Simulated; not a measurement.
`[OH][GaH][CH2][AlH2]` and `CO[CH2][GaH][OH]` differ in one atom or group.

PBE0-D4/def2-TZVP geometries, multiplicity 1. Each molecule was computed in one conformer, which needn't be the lowest.

Scalar relativity is left out up to krypton.

| property | `[OH][GaH][CH2][AlH2]` |
| --- | --- |
| HOMO energy (PBE/def2-TZVPP) / eV | -6.66 |
| size of the dipole moment (PBE/def2-TZVPP) / D | 2.00 |
| LUMO energy (B3LYP/def2-TZVPP) / eV | -1.88 |
| LUMO energy (ωB97M-V/def2-TZVPP) / eV | -0.07 |
| HOMO–LUMO gap (B3LYP/def2-TZVPP) / eV | 5.76 |
| size of the dipole moment (B3LYP/def2-TZVPP) / D | 2.15 |

(1) What does the change do to each property? (An estimate is asked.)

Answers

(1) The calculation gave: 
| property | `CO[CH2][GaH][OH]` | shift |
| --- | --- | --- |
| HOMO energy (PBE/def2-TZVPP) / eV | -5.49 | 1.17 |
| size of the dipole moment (PBE/def2-TZVPP) / D | 1.12 | -0.88 |
| LUMO energy (B3LYP/def2-TZVPP) / eV | -1.14 | 0.74 |
| LUMO energy (ωB97M-V/def2-TZVPP) / eV | 0.81 | 0.88 |
| HOMO–LUMO gap (B3LYP/def2-TZVPP) / eV | 5.52 | -0.24 |
| size of the dipole moment (B3LYP/def2-TZVPP) / D | 1.27 | -0.88 |

With PBE0 the HOMO rises by 1.01 eV and the LUMO rises by 0.80 eV, so the gap narrows by about 0.21 eV. PBE moves the HOMO by 1.17 eV and ωB97M-V by 0.89 eV. Dipoles are sizes alone; their direction can turn.

B3LYP here is the variant with VWN-RPA as its local correlation; programs differ in this.

Positive LUMOs are unbound, so they and the gaps depend on the basis.

Wall times of runs on species here (10 to 12 atoms): PBE0-D4/def2-TZVPP single point (2 runs), 3.7 to 5 s each; wB97M-V/def2-TZVPP single point (2 runs), 14 to 19 s each; PBE0-D4/def2-TZVP relaxation (2 runs), 55 to 98 s each. They ran on 4 threads of Arm Neoverse N1 or Arm Neoverse V1. The hosts were shared with other jobs. The program was a development build.
